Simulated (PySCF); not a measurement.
A side-by-side comparison of computed properties.

First species: C9H8FP.
SMILES: `CC#CPc1cccc(F)c1`

Second species: C₇H₁₀N₂Si.
Structure used (GFN2-xTB), in Å, numbered top down from 1:
```xyz
20
C7H10N2Si angstrom
C      4.6997    0.3703   -0.7839
C      3.3640    0.0142   -0.3517
C      2.2677   -0.2923    0.0253
C      0.9376   -0.6446    0.4529
Si    -0.3556   -0.0951   -0.8423
N     -1.8054   -0.7769   -0.2330
C     -2.9146   -0.3691    0.1948
C     -3.4039    1.0453    0.2945
C     -3.8578   -1.3463    0.6528
N     -4.6189   -2.1187    1.0218
H      4.9154   -0.0892   -1.7486
H      4.7855    1.4528   -0.8814
H      5.4352    0.0238   -0.0575
H      0.7364   -0.1789    1.4206
H      0.8744   -1.7256    0.5891
H     -0.2692    1.3626   -1.0230
H     -0.1914   -0.7895   -2.1160
H     -3.6259    1.2842    1.3347
H     -2.6512    1.7287   -0.0880
H     -4.3272    1.1551   -0.2741
```

Levels: PBE0/pcSseg-1 for dipole moment, HOMO energy, LUMO energy and HOMO–LUMO gap; GFN2-xTB for rotational constant A and rotational constant C. Geometries: GFN2-xTB. Each species is one conformer at its optimised geometry, gas phase, non-relativistic unless stated; the electronic structure was computed with PySCF and density fitting.

Dipoles, sizes and rotational constants follow the conformer. The torsions of the flexible species, by atom-mapped SMILES:
- `[CH3:1][C:2]#[C:3][PH:4][c:5]1[cH:6][cH:7][cH:8][c:9]([F:10])[cH:11]1`: C3–P4–C5–C6 -46°
- `[CH3:1][C:2]#[C:3][CH2:4][SiH2:5]/[N:6]=[C:7](\[CH3:8])[C:9]#[N:10]`: C3–C4–Si5–N6 173°, C4–Si5–N6–C7 117°

(1) Which has the higher HOMO–LUMO gap?

(2) Which has the higher LUMO energy?

(3) Which has the higher HOMO energy?

(4) Which has the higher rotational constant A?

(5) Which has the higher dipole moment?

(6) Which of the two has the higher rotational constant C, and by how much?

Answers

(1) The first: 6.01 eV against 4.94 eV, a difference of 1.07 eV.

(2) The first: -0.70 eV against -2.15 eV, a difference of 1.45 eV.

(3) The first: -6.71 eV against -7.09 eV, a difference of 0.38 eV.

(4) The second: 3.835 GHz against 2.020 GHz, a difference of 1.815 GHz.

(5) The second: 4.19 D against 2.67 D, a difference of 1.52 D.

(6) The first: 0.409 GHz against 0.347 GHz, a difference of 0.062 GHz.

On the first: A dipole of 2.67 D is allowed in C1, and pure rotational transitions are dipole-allowed. In atomic units the dipole is 1.05 e·bohr (1 au = 2.5417 D).

On the second: A dipole of 4.19 D is allowed in C1, and pure rotational transitions are dipole-allowed. The dipole matches unit charges of opposite sign 0.87 Å apart (1 e·Å = 4.8032 D). GFN2-xTB frequencies show an imaginary mode (20i cm⁻¹), so this geometry is no minimum at that level.

Timing: of two timed runs behind this (PBE0/pcSseg-1 NMR shielding; inputs of 19 to 20 atoms), the shorter took 51 s of wall time and the longer 2.4 min, on one thread of Arm Neoverse V1 (where recorded). Some hosts were shared with other jobs, which can slow a run.
